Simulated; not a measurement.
Isolated molecules relaxed with PBE0-D4/def2-TZVP; ΔE leaves out vibrations. CCSD(T)/CBS adds triple-zeta CCSD(T) − MP2 to the extrapolated MP2 energy (def2 sets, frozen cores). For Br, Ge outer-core shells are correlated without core-valence functions, which leaves a few kJ/mol of doubt a bond. Scalar relativity is left out up to krypton. Each species was taken in one conformer, which may not be the lowest.

Reaction (redistribution): `C#C[SiH2]CO` + `[F][GeH2][Br]` → `OC[SiH2]Br` + `C#[C][GeH2][F]`

| species | CCSD(T)/CBS(def2) energy (Eh) |
| --- | --- |
| `C#C[SiH2]CO` | -481.95030 |
| `[F][GeH2][Br]` | -4750.49448 |
| `OC[SiH2]Br` | -2978.66534 |
| `C#[C][GeH2][F]` | -2253.77838 |

Question: Work out ΔE.

Answer: ΔE = (-2978.66534) + (-2253.77838) − (-481.95030) − (-4750.49448) = 0.00106 Eh = +0.7 kcal/mol.

Largest T1 diagnostic among the species: 0.013.

Leaving LDA and LC-ωPBE aside and taking each functional with its dispersion term where it has one, the values, not all of them listed here, spread over 2.2 kcal/mol, from PBE-QIDH to BLYP-D4. At CCSD(T), def2-SVP lies +0.8 kcal/mol from the extrapolated value and def2-TZVPP +0.1 kcal/mol.

Wall-clock times of runs on species here (5 to 11 atoms): BLYP-D4/def2-TZVPP single point (4 runs), 1.5 to 1.8 s each; PBE0-D4/def2-TZVP vibrational analysis (4 runs), 77 s to 2.9 min each. They ran on 2 to 4 threads of virtual AMD Turin (where recorded). Some hosts were shared, and the program was a development build.
